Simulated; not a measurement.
Reactions of BFH₅NSi, SMILES `NB(F)[SiH3]`.

Gas-phase electronic energies from the program, PBE0-D4/def2-TZVP geometries. CCSD(T)/CBS is the MP2 limit (def2-TZVPP, def2-QZVPP) plus CCSD(T) − MP2 in def2-TZVPP, frozen cores. This one scheme is used for every species. DFT in def2-TZVPP. B3LYP here is the variant with VWN-RPA as its local correlation; programs differ in this. For Se outer-core shells are correlated without core-valence functions, which leaves a few kJ/mol of doubt a bond. Scalar relativity is left out up to krypton. One conformer a species, not always the lowest. Close contacts that the SMILES don't draw, and that count in the energies: Zn···N 2.18 Å in `NB([SiH3])[O][ZnH]`.

```tsv
reaction	B3LYP-D4 (eV)	B2PLYP (eV)	MP2/CBS(def2) (eV)	CCSD/CBS(def2) (eV)
`NB(F)[SiH3]` → `FBN[SiH3]`	-0.63	-0.68	-0.75	-0.69
`NB(F)[SiH3]` + `[AlH2][SiH3]` → `F[B]([AlH2])[SiH3]` + `N[SiH3]`	1.50	1.50	1.46	1.46
`NB(F)[SiH3]` + `[SiH3]S[SiH2]S` → `[SiH3]S[SiH2]S[SiH3]` + `NBF`	-0.94	-0.91	-1.10	-0.95
`NB(F)[SiH3]` + `[SiH3]C[O][ZnH]` → `NB([SiH3])[O][ZnH]` + `FC[SiH3]`	0.42	0.39	0.39	0.34
`NB(F)[SiH3]` + `C[SiH3]` → `NB([SiH3])C[SiH3]` + H–F	1.31	1.38	1.14	1.24
`NB(F)[SiH3]` + H₂O → `OB(F)[SiH3]` + NH₃	-0.13	-0.15	-0.10	-0.12
`NB(F)[SiH3]` + `[CH3][Al]([NH2])[SH]` → `CB(N)[SiH3]` + `[NH2][Al]([F])[SH]`	-0.53	-0.54	-0.62	-0.59
`NB(F)[SiH3]` + `C=C` → `C=CB(N)[SiH3]` + H–F	1.27	1.32	1.13	1.23
`NB(F)[SiH3]` + H₂Se → `FB([SiH3])[SeH]` + NH₃	0.65	0.65	0.54	0.61
`NB(F)[SiH3]` + `CO[SiH](N)N` → `N[SiH](N)O[SiH3]` + `CB(N)F`	-2.33	-2.40	-2.54	-2.45
```

Q: Give the CCSD(T)/CBS values in the same order. (Best estimate.)

A: The calculation gave: -0.67, 1.47, -0.97, 0.33, 1.19, -0.12, -0.58, 1.18, 0.58, -2.41 eV.

Largest T1 diagnostic: 0.017, for `[SiH3]C[O][ZnH]`.

Wall-clock times of runs on species here (2 to 15 atoms): PBE0-D4/def2-TZVPP single point (27 runs), 0.15 to 15 s each on 2 to 4 threads, plus one NVIDIA H100 GPU for 3 of the runs; PBE0-D4/def2-TZVP vibrational analysis (19 runs), 0.8 s to 3.9 min each on 2 to 4 threads. They ran on various AMD EPYC, Arm Neoverse and Intel Xeon processors (where recorded). Some hosts and some GPUs were shared, and the program was a development build.
